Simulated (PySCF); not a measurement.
Lu(amd)3 at several levels of theory

Computed with PySCF 2.14.0 (density fitting, no spin-orbit coupling) at the geometry relaxed with r2SCAN:

```xyz
19
Lu(amd)3 (singlet in the valence; each metal's 4f electrons, 14 of them, lie in its core potential, out of spins and levels)
Lu    0.0000    0.0000    0.0000
N     2.0468    0.4728    1.0315
N     2.0468   -0.4729   -1.0315
C     2.7323    0.0000    0.0000
H     3.8435    0.0000    0.0000
H     2.6137    0.8222    1.7960
H     2.6137   -0.8222   -1.7960
N    -1.4329    1.5362    1.0315
N    -0.6139    2.0090   -1.0315
C    -1.3661    2.3663    0.0000
H    -1.9217    3.3286    0.0000
H    -2.0189    1.8525    1.7960
H    -0.5948    2.6746   -1.7960
N    -0.6139   -2.0090    1.0315
N    -1.4329   -1.5361   -1.0315
C    -1.3662   -2.3662    0.0000
H    -1.9218   -3.3285    0.0000
H    -0.5948   -2.6746    1.7960
H    -2.0189   -1.8524   -1.7960
```

```
 level                                                              basis    state  HOMO (eV)  gap (eV)  charge on Lu1 (e)  population of f-type functions on Lu1 (polarisation alone where 4f lies in the core)  dipole about the centre of mass (D)  largest force component (eV/Å)
r2SCAN      Lu lcecp-1-SVP with ECP60, N def2-SVP, C def2-SVP, H def2-SVP  singlet      -5.10      4.87               0.93                                                                                  0.06                                 0.00                            0.04
 M06-L                                                           the same  singlet      -5.09      4.88               1.12                                                                                  0.05                                 0.02                            0.10
r2SCAN  Lu lcecp-1-TZVP with ECP60, N def2-TZVP, C def2-TZVP, H def2-TZVP  singlet      -5.24      4.87               1.51                                                                                  0.06                                 0.00                            0.34
```

In the lcecp rows the 4f levels are missing from HOMO and gap, and the state counts the valence alone.

Charges are Mulliken's, which hang on the basis. The relaxation used the grid (50, 194), these runs (75, 302) or, all-electron (x2c bases, spin-free X2C Hamiltonian), (99, 590).

(1) A further run in the first row's basis gives HOMO (eV) -8.91, gap (eV) 12.51, charge on Lu1 (e) 1.43, population of f-type functions on Lu1 (polarisation alone where 4f lies in the core) 0.06, dipole about the centre of mass (D) 0.00, largest force component (eV/Å) 1.28. Which level was it?
A. TPSS
B. CAM-B3LYP
C. HF

No frequency check is given that shows the relaxed geometry to be a minimum. An lcecp potential fixes the number of 4f electrons, so in runs with it no electron can move into or out of that shell.

Results:

(1) C. The others give HOMO -4.85 eV (TPSS); -7.33 eV (CAM-B3LYP).

Cost: 6 timed runs behind this (inputs of 19 atoms) took 6.5 to 62 s of wall time each (median 20 s), on 4 threads of AMD EPYC 9R45 (Zen 5). The hosts were shared with other jobs, which can slow a run.
